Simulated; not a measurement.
Bh+, 106 electrons, occupied as [Rn] 5f14 6d4 7s2 (the NIST ground configuration). Calculated with a radial shooting solver on a logarithmic mesh with Libxc functionals: Dirac Kohn-Sham, PBEsol, spin-unpolarised, spherical densities, finite nucleus; open shells fill j = l - 1/2 first; Fermi nuclear charge, rms radius 5.97 fm (estimated from 0.836 A^(1/3) + 0.57 fm).

Normalised radial functions P(r) = r R(r) (large component), r in bohr:

```
   r/bohr * 7s1/2, o 6d3/2, + 6d5/2 (the largest magnitude, 0.789, reaches the edge; | marks zero, & curves that meet)
0.0004693                             &*
0.0005463                             &*
0.0006411                             &*
0.0007464                             &*
0.0008759                             &*
  0.00102                             &*
 0.001197                             & *
 0.001393                             & *
 0.001635                             & *
 0.001903                             & *
 0.002233                             & *
   0.0026                             & *
 0.003051                             & *
 0.003552                             & *
 0.004168                             & *
 0.004852                             & *
 0.005694                             & *
 0.006629                             & *
 0.007779                             &*
 0.009056                             &*
  0.01063                             &
  0.01237                             &
  0.01452                            *+o
   0.0169                           * |&
  0.01984                           * |&
  0.02309                          *  |+o
   0.0271                          *  | &
  0.03155                          *  | +o
  0.03702                           * |  +o
   0.0431                            *|   +o
  0.05058                             *    &
  0.05888                             | *  +o
   0.0691                             |  *  &
  0.08044                             |   * &
  0.09439                             |   &+
   0.1099                             | &+
    0.129                            o&
   0.1501                         o&  |
   0.1762                      o+*    |
   0.2051                     & *     |
   0.2407                      &   *  |
   0.2802                        +o   |*
   0.3288                             +o   *
   0.3828                             |    + o*
   0.4492                             |      *  +o
   0.5229                             |  *        +o
   0.6137                         *   |         &
   0.7144                    *        |   o+
   0.8384                 *      o  + |
    0.976                o *+         |
    1.145        o  +            *    |
    1.333    o +                      |   *
    1.565  o+                         |            *
    1.822   &                         |                  *
    2.138     +o                      |                       *
    2.489         +o                  |                       *
     2.92             +o              |                     *
      3.4                 + o         |                 *
     3.99                     +o      |           *
    4.645                        +o   |       *
    5.451                          +o |   *
    6.345                            &| *
    7.446                            +o*
    8.669                             &
```

7s1/2: eigenvalue -14.683 eV, 6 radial nodes at r = 0.0113, 0.0489, 0.127, 0.274, 0.563, 1.25 bohr, <r> = 2.71 bohr, 90 % of the charge inside 3.91 bohr. 6d3/2: eigenvalue -13.638 eV, 3 radial nodes at r = 0.123, 0.318, 0.766 bohr, <r> = 1.99 bohr, 90 % of the charge inside 3.04 bohr. 6d5/2 (empty): eigenvalue -11.826 eV, 3 radial nodes at r = 0.129, 0.331, 0.800 bohr, <r> = 2.14 bohr, 90 % of the charge inside 3.28 bohr.

Time and hardware: the run behind this took 0.28 s of wall time on one thread (processor not recorded).
